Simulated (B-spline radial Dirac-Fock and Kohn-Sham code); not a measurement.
## Photoemission from Bh⁵⁺ at 5560 eV, detector at θ = 90°, φ = 0°

System: bohrium as Bh⁵⁺, [Rn] 5f14 6d2 (predicted ground configuration). Method: Dirac-Hartree-Slater photoionisation with a Latter tail; cross sections with all multipoles, angular parameters from the dipole term and its interference with E2. Computed with an atomic code on a B-spline grid. Thresholds are orbital energies of the model. For linearly polarised light dσ/dΩ = σ/(4π) [1 + β P₂(cos θ) + (δ + γ cos²θ) sin θ cos φ], with θ from the polarisation vector and φ the angle between the beam and the projection of the electron momentum on the plane normal to the polarisation. The dipole factor is 1 + βP₂ and the non-dipole term is the rest of the bracket. Open shells are filled statistically over j.

```tsv
subshell	threshold (eV)	σ (kb)	β	γ	δ	dipole factor	non-dipole term	dσ/dΩ (kb/sr)
3d5/2	5495.2	158	0.38	-0.06	0.022	0.810	+0.022	10.4
4s	2565.9	4.91	1.32	1.10	-0.003	0.339	-0.003	0.132
4p1/2	2351.1	5.82	1.51	0.63	-0.028	0.246	-0.028	0.101
4p3/2	1780.7	18.7	1.44	0.07	-0.004	0.282	-0.004	0.412
4d3/2	1441.0	21.6	1.28	-0.02	0.047	0.362	+0.047	0.704
4d5/2	1344.0	28.9	1.38	0.09	0.038	0.311	+0.038	0.803
4f5/2	895.6	12.8	1.08	0.74	0.178	0.460	+0.178	0.652
4f7/2	867.4	15.5	1.05	0.79	0.180	0.477	+0.180	0.811
5s	680.0	1.67	1.42	0.78	-0.008	0.291	-0.008	0.0375
5p1/2	586.0	1.91	1.66	0.29	-0.031	0.170	-0.031	0.0211
5p3/2	428.2	5.26	1.55	0.00	-0.003	0.225	-0.003	0.0928
5d3/2	289.6	4.97	1.39	0.08	0.050	0.306	+0.050	0.141
5d5/2	266.5	6.52	1.43	0.21	0.039	0.285	+0.039	0.168
5f5/2	106.1	2.05	1.10	0.81	0.168	0.450	+0.168	0.101
5f7/2	101.7	2.44	1.06	0.86	0.170	0.472	+0.170	0.125
6s	162.3	0.394	1.44	0.70	-0.009	0.281	-0.009	0.00856
6p1/2	130.3	0.404	1.69	0.23	-0.030	0.156	-0.030	0.00407
6p3/2	99.54	0.982	1.57	-0.02	-0.002	0.213	-0.002	0.0165
6d3/2	61.71	0.126	1.41	0.10	0.051	0.297	+0.051	0.00348
6d5/2	58.81	0.161	1.44	0.23	0.039	0.281	+0.039	0.00411
```
